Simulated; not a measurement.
Q: These are the eigenvalues of the occupied orbitals of an atom or ion with whole-number occupations (eV). Method: non-relativistic Kohn-Sham, PBE, spin-polarised, spherical densities, point nucleus; computed with a radial shooting solver on a logarithmic mesh with Libxc functionals.

orbital  eigenvalue
1s down   -97245.59
1s up     -97245.57
2s up     -17836.58
2s down   -17835.91
2p up     -17285.71
2p down   -17285.33
3s up     -5393.845
3s down   -5382.702
3p up     -5127.739
3p down   -5117.701
3d up     -4631.836
3d down   -4624.759
4s up     -2180.828
4s down   -2170.480
4p up     -2058.582
4p down   -2048.120
4d up     -1833.574
4d down   -1822.552
4f up     -1532.576
4f down   -1519.452

Which element is it, and in what charge state? The configuration may be excited. Open shells, if any, are filled with parallel spins first.

A: Z = 90, thorium, charge +36: Th36+ in [Kr] 4d10 4f8. The list shows which subshells hold electrons but not how many an open one holds; the 1s level, -3573.7 hartree, gives Z - s = 84.5 by -(Z - s)^2/2, which with screening narrows Z to a few neighbours, and the depths of the outer levels then fix element, charge and occupations together.

The calculation behind this took 0.15 s (wall time) on one thread (processor not recorded).
